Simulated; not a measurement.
Reactions of `[OH][Al]([OH])[Br]`.

Calculated with an electronic-structure code (gas phase, PBE0-D4/def2-TZVP geometries, no zero-point term in ΔE). CBS: MP2 limit from def2 TZ/QZ plus the TZ coupled-cluster correction, frozen cores. This one scheme is used for every species, atoms too. Functionals use def2-TZVPP. Open shells (•) are unrestricted, without spin–orbit coupling. Spin–orbit coupling would lower the free atoms: a little for Al, O; clearly for Br. For Br, Se outer-core shells are correlated without core-valence functions, so the limit isn't a true one: a few kJ/mol of doubt a bond, and 10 to 20 or more in all where bonds break to atoms. Scalar relativity is left out up to krypton. One conformer a species, not always the lowest.

| reaction | r2SCAN-D4 (eV) | HF/CBS(def2) (eV) | ωB97X-V (eV) |
| --- | --- | --- | --- |
| `[OH][Al]([OH])[Br]` + `[CH3][AlH][Br]` → `[OH][Al]([Br])[Br]` + `[CH3][AlH][OH]` | 0.07 | 0.11 | 0.07 |
| `[OH][Al]([OH])[Br]` + CH₃NH₂ → `C[NH][Al]([OH])[OH]` + HBr | 0.83 | 0.91 | 0.81 |
| `[OH][Al]([OH])[Br]` + NH₃ → `[NH2][Al]([OH])[Br]` + H₂O | 0.51 | 0.51 | 0.49 |
| `[OH][Al]([OH])[Br]` + `CC(Br)Br` → `[CH3][Al]([OH])[OH]` + `BrC(Br)Br` | 2.19 | 2.49 | 2.18 |
| `[OH][Al]([OH])[Br]` + H₂Se → `[OH][Al]([OH])[SeH]` + HBr | 0.49 | 0.59 | 0.50 |
| `[OH][Al]([OH])[Br]` → Al• + Br• + 2 H• + 2 O• | 23.31 | 16.43 | 23.11 |
| `[OH][Al]([OH])[Br]` + HCl → `[OH][Al]([Cl])[Br]` + H₂O | -0.24 | -0.25 | -0.24 |
| `[OH][Al]([OH])[Br]` + CH₃OH → `C[O][Al]([OH])[OH]` + HBr | 0.33 | 0.33 | 0.31 |
| `[OH][Al]([OH])[Br]` + CH₃OH → `C[O][Al]([OH])[Br]` + H₂O | 0.04 | 0.04 | 0.03 |
| `[OH][Al]([OH])[Br]` → `[OH][Al][OH]`• + Br• | 4.60 | 3.58 | 4.67 |

**Question.** Give the CCSD(T)/CBS values in the same order. (Best estimate.)

**Answer.** The program gave: 0.06, 0.80, 0.46, 2.18, 0.47, 23.45, -0.27, 0.32, 0.00, 4.77 eV.

Largest T1 diagnostic: 0.018, for Al•.

Wall times of runs on species here (2 to 11 atoms): PBE0-D4/def2-TZVPP single point (21 runs), 0.2 to 6 s each; wB97X-V/def2-TZVPP single point (21 runs), 0.5 to 15 s each; PBE0-D4/def2-TZVP relaxation (21 runs), 0.65 to 72 s each; PBE0-D4/def2-TZVP vibrational analysis (20 runs), 0.8 s to 2.7 min each. They ran on 2 to 4 threads of various AMD EPYC, Arm Neoverse and Intel Xeon processors (where recorded). Some hosts were shared, and the program was a development build.
